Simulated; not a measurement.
All-electron atom: Au II in [Xe] 4f14 5d10.

Method: non-relativistic Kohn-Sham, r2SCAN, spin-polarised, spherical densities, point nucleus; meta-GGA in the generalised Kohn-Sham scheme; relativity is left out, which matters for an element this heavy; computed with a radial shooting solver on a logarithmic mesh with Libxc functionals.

Energy parts (hartree):
| part | energy |
|---|---|
| total | -17869.4731 |
| kinetic | 17865.1425 |
| electron-nucleus | -42542.4737 |
| Hartree | 7150.2501 |
| exchange-correlation | -342.3919 |

Orbitals (lengths in bohr, moments of r in powers of bohr; <r^-3> diverges for s and p1/2):
\begin{tabular}{lrrrrr}
orbital & occ. & eigenvalue (hartree) & <r> & <r^-3> & <r^2> \\ \hline
1s & 2 & -2688.752 & 0.01917 & - & 0.0004909 \\
2s & 2 & -449.8960 & 0.08072 & - & 0.007636 \\
2p & 6 & -432.3254 & 0.06823 & 17430 & 0.005636 \\
3s & 2 & -105.8332 & 0.2035 & - & 0.04721 \\
3p & 6 & -97.56323 & 0.1940 & 3806 & 0.04350 \\
3d & 10 & -82.16397 & 0.1696 & 676.0 & 0.03357 \\
4s & 2 & -22.77994 & 0.4479 & - & 0.2259 \\
4p & 6 & -19.18190 & 0.4523 & 895.5 & 0.2320 \\
4d & 10 & -12.58537 & 0.4608 & 140.6 & 0.2449 \\
4f & 14 & -3.78663 & 0.4868 & 30.50 & 0.2858 \\
5s & 2 & -3.47328 & 1.031 & - & 1.194 \\
5p & 6 & -2.33691 & 1.123 & 146.6 & 1.427 \\
5d & 10 & -0.58869 & 1.537 & 13.04 & 2.802 \\
\end{tabular}

The highest occupied level is 5d at -16.019 eV. Summed over all electrons, <r^2> = 48.00 bohr^2, which gives a Langevin (diamagnetic) susceptibility term of -38 x 10^-6 cm^3/mol. Virial ratio -V/T = 2.00024.

The calculation behind this took 0.37 s of wall time on one thread (processor not recorded).
